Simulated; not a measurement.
Cs V, 51 electrons, occupied as [Kr] 4d10 5s2 5p3.

Calculated with a radial shooting solver on a logarithmic mesh with Libxc functionals: scalar-relativistic Kohn-Sham, PBE, spin-polarised, spherical densities, finite nucleus; open shells are filled with parallel spins first (spin-orbit coupling, left out, can overturn this in heavy ions); Fermi nuclear charge, rms radius 4.8041 fm.

Energy parts (hartree):
| part | energy |
|---|---|
| total | -7782.7959 |
| kinetic | 8199.7066 |
| electron-nucleus | -18752.7446 |
| Hartree | 2960.9535 |
| exchange-correlation | -190.7115 |

Orbitals (lengths in bohr, moments of r in powers of bohr):
orbital,occ.,eigenvalue (hartree),<r^2>
1s up,1,-1317.144,0.0009251
1s down,1,-1317.138,0.0009251
2s up,1,-207.9751,0.01483
2s down,1,-207.9721,0.01483
2p up,3,-186.7409,0.01177
2p down,3,-186.7355,0.01177
3s up,1,-44.51223,0.1022
3s down,1,-44.50683,0.1021
3p up,3,-37.67762,0.1022
3p down,3,-37.67142,0.1022
3d up,5,-27.64384,0.08837
3d down,5,-27.63789,0.08836
4s up,1,-9.69113,0.5438
4s down,1,-9.67820,0.5434
4p up,3,-7.50372,0.6206
4p down,3,-7.49009,0.6189
4d up,5,-4.31771,0.8077
4d down,5,-4.29788,0.7980
5s up,1,-2.47013,3.003
5s down,1,-2.35994,2.989
5p up,3,-1.91700,3.825
5p down,0,-1.80253,3.877

The highest occupied level is 5p up at -52.164 eV. The electron density at the nucleus is 3.065e+05 e/bohr^3 (large components only). The density falls to 0.001 e/bohr^3 at r = 3.41 bohr.

The calculation behind this took 0.2 s on one thread of Arm Neoverse V2. The host was shared with other jobs.
